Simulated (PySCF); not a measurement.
C₃H₆O, SMILES C=C(C)O. Atoms are numbered in the order given.

```xyz
10

C      1.0243    -0.9939     0.0000
C      0.0408    -0.0830     0.0000
C      0.2455     1.3943     0.0000
O     -1.2769    -0.3921     0.0000
H      0.8105    -2.0668     0.0000
H      2.0687    -0.6834     0.0000
H     -0.2339     1.8415    -0.8851
H      1.3115     1.6511     0.0000
H     -0.2339     1.8415     0.8851
H     -1.3711    -1.3516     0.0000
```

The structure is a stationary point at PBE0-D3(BJ)/def2-SVP. Other conformers were not sampled.

Level of theory: PySCF with PBE/def2-TZVP.

ESP charges are fitted to the potential on shells at 1.4 to 2.0 van der Waals radii. Atomic charges (e):

| atom | IAO | ESP fit | Mulliken | meta-Löwdin | Löwdin |
|---|---|---|---|---|---|
| C1 | -0.45 | -0.91 | -0.37 | -0.40 | -0.28 |
| C2 | 0.23 | 0.62 | 0.18 | 0.23 | -0.40 |
| C3 | -0.44 | -0.65 | -0.35 | -0.36 | -0.27 |
| O4 | -0.47 | -0.56 | -0.35 | -0.45 | 0.11 |
| H5 | 0.14 | 0.25 | 0.10 | 0.11 | 0.12 |
| H6 | 0.16 | 0.28 | 0.11 | 0.13 | 0.13 |
| H7 | 0.16 | 0.19 | 0.13 | 0.13 | 0.14 |
| H8 | 0.16 | 0.18 | 0.12 | 0.13 | 0.13 |
| H9 | 0.16 | 0.19 | 0.13 | 0.13 | 0.14 |
| H10 | 0.37 | 0.41 | 0.30 | 0.34 | 0.19 |

Computed Mayer and Wiberg (Löwdin basis) orders of the bonds:
```
bond    Mayer  Wiberg
------  -----  ------
C1–C2    1.82    2.05
C2–C3    1.01    1.27
C2–O4    1.18    1.70
C1–H5    0.96    0.89
C1–H6    0.94    0.88
C3–H7    0.95    0.88
C3–H8    0.98    0.89
C3–H9    0.95    0.88
O4–H10   0.89    0.99
```
